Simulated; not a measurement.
All-electron atom: Db3+ in [Rn] 5f14 6d(up 1.75, down 0.25) (fractional occupations, a model configuration). All-electron calculation, scalar-relativistic Kohn-Sham, r2SCAN, spin-polarised, spherical densities, finite nucleus; meta-GGA in the generalised Kohn-Sham scheme; Fermi nuclear charge, rms radius 5.96 fm (estimated from 0.836 A^(1/3) + 0.57 fm). Program: a radial shooting solver on a logarithmic mesh with Libxc functionals.

Normalised radial functions P(r) = r R(r), r in bohr:

r          6p down    5f up
0.0005556   0.0016   0.0000
0.000753    0.0026   0.0000
0.00102     0.0042   0.0000
0.001383    0.0067   0.0000
0.001874    0.0107   0.0000
0.00254     0.0169   0.0000
0.003443    0.0266   0.0000
0.004666    0.0411   0.0000
0.006273    0.0616   0.0001
0.008502    0.0907   0.0002
0.01152     0.1274   0.0006
0.01562     0.1669   0.0017
0.02116     0.1956   0.0047
0.02868     0.1889   0.0128
0.03887     0.1161   0.0328
0.05268    -0.0336   0.0781
0.0714     -0.2068   0.1685
0.09676    -0.2641   0.3189
0.1311     -0.0750   0.5069
0.1777      0.2605   0.6312
0.2409      0.3489   0.5216
0.3264     -0.0518   0.0695
0.4424     -0.5100  -0.5861
0.5996     -0.3344  -1.0746
0.8061      0.3881  -1.1311
1.093       0.9565  -0.8518
1.481       0.9255  -0.4898
2.007       0.5305  -0.2160
2.72        0.1837  -0.0687
3.686       0.0351  -0.0139
4.995       0.0031  -0.0015
6.77        0.0001  -0.0001

6p down: eigenvalue -64.244 eV, 4 radial nodes at r = 0.0497, 0.141, 0.317, 0.695 bohr, <r> = 1.39 bohr, 90 % of the charge inside 1.99 bohr. 5f up: eigenvalue -51.187 eV, 1 radial node at r = 0.338 bohr, <r> = 0.896 bohr, 90 % of the charge inside 1.40 bohr.

Run time: the run behind this took 0.39 s of wall time on one thread (processor not recorded).
